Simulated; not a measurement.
Relaxation path of Cl4HSi2 (intended: SMILES Cl[Si](Cl)[SiH](Cl)Cl) (every atom displaced at random, sigma 0.30 A). Calculation: PBE0/def2-TZVP, unrestricted.

```xyz
7

Cl     2.2906    -1.9982    -0.2225
Si     1.5253    -0.5570     0.3525
Cl     2.1591     1.0896    -0.1888
Si    -1.3776     0.1580    -0.1506
Cl    -1.8817    -1.2354     0.5400
Cl    -1.2240     2.0780     0.9670
H     -1.4918     0.4649    -1.2976
```
Charge 0, spin multiplicity 2.

Energy above the end point at the optimiser's evaluations (trial steps that it rejected included):

(evaluation, kcal/mol): (1, 191.84); (2, 38.05); (3, 6.73); (4, 1.62); (5, 0.87); (6, 0.10); (7, 0.30); (8, 0.01); (9, 0.00); (10, 0.00)

Distances along the way (Å):

| evaluation | Si2–Si4 | Si4–Cl5 | Cl1–Si2 |
|---|---|---|---|
| 1 | 3.03 | 1.63 | 1.73 |
| 2 | 2.71 | 1.88 | 1.93 |
| 4 | 2.36 | 2.05 | 2.07 |
| 6 | 2.36 | 2.05 | 2.06 |
| 8 | 2.36 | 2.04 | 2.05 |
| 10 | 2.36 | 2.04 | 2.05 |

Outcome: the intended bonds are there; minimum (Cs). <S²> = 0.75.
